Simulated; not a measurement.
Problem. All-electron atom: Pa13+ in [Kr] 4d10 4f14 5s1 5p6 5d10 6s1 (not the ground configuration). All-electron calculation, non-relativistic Kohn-Sham, PBE, spin-polarised, spherical densities, point nucleus; open shells are filled with parallel spins first (spin-orbit coupling, left out, can overturn this in heavy ions); relativity is left out, which matters for an element this heavy. Program: a radial shooting solver on a logarithmic mesh with Libxc functionals. Some entries of the table are withheld. Estimate them.

orbital,occ.,eigenvalue (Ry),<1/r> (bohr^-1),<r^2> (bohr^2)
1s up,1,-7232.678,90.44,0.0003689
1s down,1,-7232.654,90.44,0.0003689
2s up,1,-1263.829,21.43,0.005671
2s down,1,-1263.813,21.43,0.005671
2p up,3,-1222.720,21.48,0.004165
2p down,3,-1222.704,21.48,0.004165
3s up,1,-328.4964,8.429,0.03424
3s down,1,-328.4801,8.429,0.03423
3p up,3,-308.4554,8.393,0.03125
3p down,3,-308.4386,8.393,0.03125
3d up,5,-271.0199,8.343,0.02367
3d down,5,-271.0040,8.343,0.02367
4s up,1,-93.47390,3.809,0.1544
4s down,1,-93.44648,3.810,0.1544
4p up,3,-84.26939,3.733,0.1552
4p down,3,-84.24099,3.733,0.1551
4d up,5,-67.12888,3.581,0.1546
4d down,5,-67.09939,3.581,0.1545
4f up,7,-43.44893,3.340,0.1469
4f down,7,-43.41864,3.341,0.1467
5s up,1,-31.57463,1.787,0.6388
5s down,0,-31.46155,1.787,0.6388
5p up,3,(1),1.706,0.6909
5p down,3,(2),1.706,0.6908
5d up,5,-21.64486,(3),0.8292
5d down,5,-21.53287,(4),0.8285
6s up,1,-14.68715,0.9241,2.270
6s down,0,-14.55440,0.9250,2.266

Solution. 
(1) 5p up eigenvalue (Ry): -27.97892
(2) 5p down eigenvalue (Ry): -27.86649
(3) 5d up <1/r> (bohr^-1): 1.533
(4) 5d down <1/r> (bohr^-1): 1.533

Timing: the calculation behind this took 0.16 s on one thread (processor not recorded).
